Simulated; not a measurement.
The numbers below are computed, except where a source is named.
All-electron atom: F in [He] 2s2 2p5 (the NIST ground configuration).

Level of theory: scalar-relativistic Kohn-Sham, PBE, spin-unpolarised, spherical densities, finite nucleus; Fermi nuclear charge, rms radius 2.8976 fm (a radial shooting solver on a logarithmic mesh with Libxc functionals).

Energy parts (eV):
total: -2714.182
kinetic: 2711.931
electron-nucleus: -6499.776
Hartree: 1351.588
exchange-correlation: -277.926

Orbitals (lengths in bohr, moments of r in powers of bohr):
| orbital | occ. | eigenvalue (eV) | <1/r> |
|---|---|---|---|
| 1s | 2 | -663.3735 | 8.631 |
| 2s | 2 | -29.8996 | 1.460 |
| 2p | 5 | -11.1116 | 1.271 |

The highest occupied level is 2p at -11.112 eV. Summed over all electrons, <r^2> = 10.73 bohr^2, which gives a Langevin (diamagnetic) susceptibility term of -8.5 x 10^-6 cm^3/mol.

The calculation behind this took 0.04 s on one thread of Arm Neoverse V2. The host was shared with other jobs.
